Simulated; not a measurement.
The numbers below are computed, except where a source is named.
The holmium ion Ho50+, 17 electrons, occupied as [Ne] 3s2 3p5 (the NIST ground configuration).

Code: a radial shooting solver on a logarithmic mesh with Libxc functionals. Model: Dirac Kohn-Sham, LDA (Slater exchange, Perdew-Wang correlation), spin-unpolarised, spherical densities, finite nucleus; open shells are shared between the two j in proportion to 2j + 1; Fermi nuclear charge, rms radius 5.2022 fm.

Energy parts (hartree):
| part | energy |
|---|---|
| total | -10193.5891 |
| kinetic | 11415.5521 |
| electron-nucleus | -22694.1022 |
| Hartree | 1228.7990 |
| exchange-correlation | -143.8380 |

Orbitals (lengths in bohr, moments of r in powers of bohr; <r^-3> diverges for s and p1/2; r(max) is where P^2 peaks):
orbital     occ.  eigenvalue (hartree)  <r^-3>   r(max)
1s1/2          2             -2161.345       -  0.01312
2s1/2          2             -462.5747       -  0.07451
2p1/2          2             -447.6443       -  0.05598
2p3/2          4             -415.5800   11820  0.06201
3s1/2          2             -180.2697       -   0.2013
3p1/2    1.66667             -174.6854       -   0.1879
3p3/2    3.33333             -166.5112    3146   0.1987

The highest occupied level is 3p3/2 at -4531.0 eV. For comparison, the ionisation energy in NIST's Atomic Spectra Database is 4576 eV (theoretical). In exact Kohn-Sham theory the highest level is minus the ionisation energy, but local and semilocal functionals leave it too shallow, through self-interaction and a potential that decays too fast; potentials with the right tail come closer. Summed over all electrons, <r^2> = 0.4134 bohr^2, which gives a Langevin (diamagnetic) susceptibility term of -0.327 x 10^-6 cm^3/mol.

Beside tabulated values, note that spin-unpolarised runs miss the spin-polarisation part of the exchange energy of open shells.

The run behind this took 0.03 s (wall time) on one thread (processor not recorded).
